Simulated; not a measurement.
Geometry (Å), basis def2-TZVPD:
```xyz
3

Si    -0.24912    -0.34554     0.47556
H     -1.03104    -1.22405    -0.56427
F      0.50207     0.67352    -0.67707
```

Output of a run of the program:

```
WARN dft: RAYON_NUM_THREADS=1 ignored (pool sized by the plan → 1); use --threads N
Functional definition: PBE0
integrals: 0.02 GiB planned
544 factors; their error is unknown
mean field: 0.26 GiB planned
mean field evaluation 1: about -10597.5928 eV, gradient 5.0e1 eV
mean field evaluation 2: about -10589.7864 eV, gradient 7.8e1 eV
mean field evaluation 4: about -10606.7661 eV, gradient 5.4e-1 eV
mean field evaluation 8: about -10606.7844 eV, gradient 2.0e-2 eV
mean field evaluation 16: about -10606.7844 eV, gradient 5.9e-5 eV
mean field -10606.78442174 eV, -389.7921379623 hartree, gradient 2.9e-5 eV, S^2 0.760156; 0 other end points of the search recorded, 0 dependent functions left out
the calculation of the forces begins
reference -10606.78444972 eV, -389.7921389903 hartree; 13, 12 occupied and 79, 80 virtual orbitals, 544 factors
Total energy: -10606.78444972 eV, -389.7921389903 hartree
Atom 0 at    -0.249117    -0.345543     0.475562 Å, force     0.051557     0.075669    -0.149490 eV/Å
Atom 1 at    -1.031041    -1.224055    -0.564269 Å, force     0.030407     0.034830     0.032248 eV/Å
Atom 2 at     0.502075     0.673517    -0.677067 Å, force    -0.081965    -0.110499     0.117242 eV/Å
Dipole moment:     0.165156     0.227937    -0.301186 e Å
```

Task: Write an input that produces this run.

Result: This is not unique; one that fits is 
Input:
```yaml
crystal:
  periodic: [false, false, false]
  atoms:
    - {symbol: Si, position_ang: [-0.24911664, -0.34554293, 0.47556201]}
    - {symbol: H, position_ang: [-1.03104073, -1.22405466, -0.56426854]}
    - {symbol: F, position_ang: [0.50207486, 0.67351730, -0.67706661]}
basis:
  gaussian:
    orbitals: def2-TZVPD
hamiltonian:
  xc: {name: PBE0}
total_charge: -1
magnetization: {spin_polarized: true, initial_magnetization: 1}
output: {forces: true}
```
